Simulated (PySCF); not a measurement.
Cl3Ga, triplet, at a GFN2-xTB geometry (such geometries of metal compounds can be far from the true shape) (a higher spin typed on purpose: for a closed-shell molecule this is an excited state).

PySCF was given this input:
```python
from pyscf import gto, scf

mol = gto.M(
    atom='''
Ga   -0.457680    0.063993    0.535484
Cl   -1.714038   -1.306597   -0.588626
Cl    0.691513    1.640169   -0.816953
Cl    1.857117   -0.450264    0.429109
''',
    basis='sto-3g',
    charge=0,
    spin=2,
    verbose=4,
)

mf = scf.UHF(mol)
mf = mf.density_fit(auxbasis='def2-universal-jkfit')
mf.kernel()
```

Question: What <S^2> does DF-HF/STO-3G (PySCF) give?

Answer: 2.013

Question: What HOMO energy does DF-HF/STO-3G give?

Answer: -7.80 eV

Question: What is the computed dipole moment (DF-HF/STO-3G)?

Answer: 2.58 D

Question: What number of basis functions does DF-HF/STO-3G give?

Answer: 45

Question: Predict the total energy from DF-HF/STO-3G.

Answer: -3264.6641 Eh

Question: What is the computed Mulliken (on the basis functions themselves) charges in atom order (DF-HF/STO-3G)?

Answer: Ga1 0.71, Cl2 -0.33, Cl3 -0.19, Cl4 -0.19

These values belong to the state on which the SCF converged, which isn't shown to be the lowest.
